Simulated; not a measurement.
Computed with an electronic-structure code on PBE0-D4/def2-TZVP structures; ΔE is electronic, products minus reactants. CCSD(T)/CBS adds triple-zeta CCSD(T) − MP2 to the extrapolated MP2 energy (def2 sets, frozen cores). This one scheme is used for every species. DFT in def2-TZVPP. For Se outer-core shells are correlated without core-valence functions, which leaves a few kJ/mol of doubt a bond. Scalar relativity is left out up to krypton. One conformer a species, not always the lowest.

Consider the formal exchange of groups at the Si–Se bond: `C[SiH](S)[SeH]` + CH₃SH → `C[SiH](S)CS` + H₂Se.

```tsv
level	ΔE (eV)
B2PLYP	0.69
PBE0	0.71
MP2/def2-TZVPP	0.68
SCS-MP2/def2-QZVPP	0.69
```

What does CCSD(T)/CBS give? (Best estimate.)

Computed: +0.68 eV. The listed levels differ from it by 0.01, 0.03, 0.00, 0.01 eV.

Largest T1 diagnostic among the species: 0.011.

In def2-TZVPP, CCSD(T) changes the Hartree–Fock value by −0.11 eV (the triples alone add −0.01 eV) and MP2 changes it by −0.06 eV. The D4 term adds −0.04 eV with B3LYP and −0.03 eV with PBE0; it sums over pairs of atoms, weighted by their polarisabilities, and B3LYP, whose exchange is more repulsive, gets the larger term.

B3LYP here is the variant with VWN-RPA as its local correlation; programs differ in this.

CCSD(T)/CBS has its own doubt, a few kJ/mol and more with outer-core shells, so smaller differences from it don't rank the levels.

Wall-clock times of runs on species here (3 to 13 atoms): PBE0-D4/def2-TZVPP single point (4 runs), 0.35 to 5.5 s each; CCSD(T)/def2-TZVPP single point (4 runs), 1.4 s to 5.3 min each. They ran on 2 to 4 threads of various AMD EPYC, Arm Neoverse and Intel Xeon processors. The hosts were shared, so the times are rough. The program was a development build.
